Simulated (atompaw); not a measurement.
**PBEsol PAW (atompaw) dataset for Yb (Z = 70), scalar-relativistic all-electron reference.**

Input for atompaw 4.2.0.5:

```
Yb 70
GGA-PBESOL scalarrelativistic loggrid 2001 logderivrange -6 5 276
6 6 5 4 0 0
6 0 1.5
6 1 0
5 2 0
0 0 0
c
c
c
c
v
v
c
c
c
v
v
c
c
v
v
3
3.00 2.75 2.95 2.50
n
n
y
2.75
n
y
0.45
n
custom rrkj gramschmidtortho sinc
bessel
1.60
3.00
2.35
3.00
3.00
3.00
1.30
1.30
PWSCFOUT
UPFDX 0.0125d0 UPFXMIN -7.d0 UPFZMESH 70.d0
END
```

Command:

```bash
atompaw < Yb.input > Yb.log
```

Resulting log (summary file):

```
Completed calculations for Yb (AE)

 Exchange-correlation type: GGA, Perdew-Burke-Ernzerhof modified (PBEsol)

 Radial integration grid is logarithmic
 r0 =   9.7284957E-05 h =   6.8099470E-03   n =      2001 rmax =   8.0000000E+01

 Scalar relativistic calculation

 AEatom converged in  35 iterations
   nz     =  70.00
   delta  =       7.422614027660E-14

 All Electron Orbital energies:
  n  l      occupancy      energy
  1  0      2.0000000E+00 -4.4999794E+03
  2  0      2.0000000E+00 -7.6262390E+02
  3  0      2.0000000E+00 -1.7205876E+02
  4  0      2.0000000E+00 -3.4017081E+01
  5  0      2.0000000E+00 -4.2793671E+00
  6  0      1.5000000E+00 -4.7945851E-01
  2  1      6.0000000E+00 -6.7219108E+02
  3  1      6.0000000E+00 -1.4480427E+02
  4  1      6.0000000E+00 -2.5071467E+01
  5  1      6.0000000E+00 -2.2569953E+00
  6  1      0.0000000E+00 -2.3498225E-01
  3  2      1.0000000E+01 -1.1162321E+02
  4  2      1.0000000E+01 -1.3303885E+01
  5  2      0.0000000E+00 -2.5114395E-01
  4  3      1.4000000E+01 -4.6112831E-01

 Total energy
   Total                    :   -28110.68102316493969

 ---
 Completed calculations for Yb (SC)

 Exchange-correlation type: GGA, Perdew-Burke-Ernzerhof modified (PBEsol)

 Radial integration grid is logarithmic
 r0 =   9.7284957E-05 h =   6.8099470E-03   n =      2001 rmax =   8.0000000E+01

 Scalar relativistic calculation

 SCatom converged in   5 iterations
   nz     =  70.00
   delta  =       9.091246963378E-15

 Valence Electron Orbital energies:
  n  l      occupancy      energy
   5  0      2.0000000E+00 -4.2793671E+00
   6  0      1.5000000E+00 -4.7945851E-01
   5  1      6.0000000E+00 -2.2569953E+00
   6  1      0.0000000E+00 -2.3498225E-01
   5  2      0.0000000E+00 -2.5114394E-01
   4  3      1.4000000E+01 -4.6112830E-01

 Total energy
   Total                    :   -28110.68102310160975
   Valence                  :    -1002.55941750867066

 PAW parameters:
       lmax =            3
         rc =    3.0029675806369642
        irc =         1519
   rc_shape =    2.7673186929148286
    rc_vloc =    2.9623434316832293
    rc_core =    2.5156622668241897
   Vloc: truncated form - Vps(r)=A.sin(qr)/r for r<rc
   Projector type: RRKJ pseudization + Gram-Schmidt ortho.
   Sinc^2 compensation charge shape zeroed at   2.7673E+00

 Number of basis functions     8
 No.   n  nodes  l      Energy         Cp coeff         Occ
  1    5    4    0   -0.4279367E+01  0.1000000E+01  0.2000000E+01
  2    6    5    0   -0.4794585E+00  0.6618600E+00  0.1500000E+01
  3    5    3    1   -0.2256995E+01  0.1000000E+01  0.6000000E+01
  4    6    4    1   -0.2349822E+00  0.7811316E+00  0.0000000E+00
  5    5    2    2   -0.2511439E+00  0.1000000E+01  0.0000000E+00
  6  999    3    2    0.2750000E+01  0.5056411E+00  0.0000000E+00
  7    4    0    3   -0.4611283E+00  0.1000000E+01  0.1400000E+02
  8  999    1    3    0.4500000E+00  0.3032712E+00  0.0000000E+00

 Eigenvalues of overlap operator (in the basis of projectors):
    1        2.41763417E-01
    2        8.40305988E-01
    3        1.03792506E+00
    4        3.71013635E+00
    5        8.78841737E+00
    6        2.16544149E+01
    7        4.32973205E+01
    8        1.28624991E+02

 Orbital leakage outside PAW augmentation regions
   orb  is_core?  %out_of_sphere
   1 0    T           0.00
   2 0    T           0.00
   3 0    T           0.00
   4 0    T           0.00
   5 0    F           0.12
   6 0    F          68.39
   2 1    T           0.00
   3 1    T           0.00
   4 1    T           0.00
   5 1    F           1.17
   6 1    F          90.30
   3 2    T           0.00
   4 2    T           0.00
   5 2    F          44.57
   4 3    F           0.58

 Summary of PAW energies
   Total valence energy     :  -1002.55941641899528
   Smooth energy            :     90.31115366529168
   One center               :  -1092.87057008428701
   Smooth kinetic           :     98.02927207632763
   Vloc energy              :      9.30440732583505
   Smooth exch-corr         :    -18.63228299584035
   One-center xc            :   -558.02116107332211
```

The run took about 9.3 s on one core of a shared server CPU.
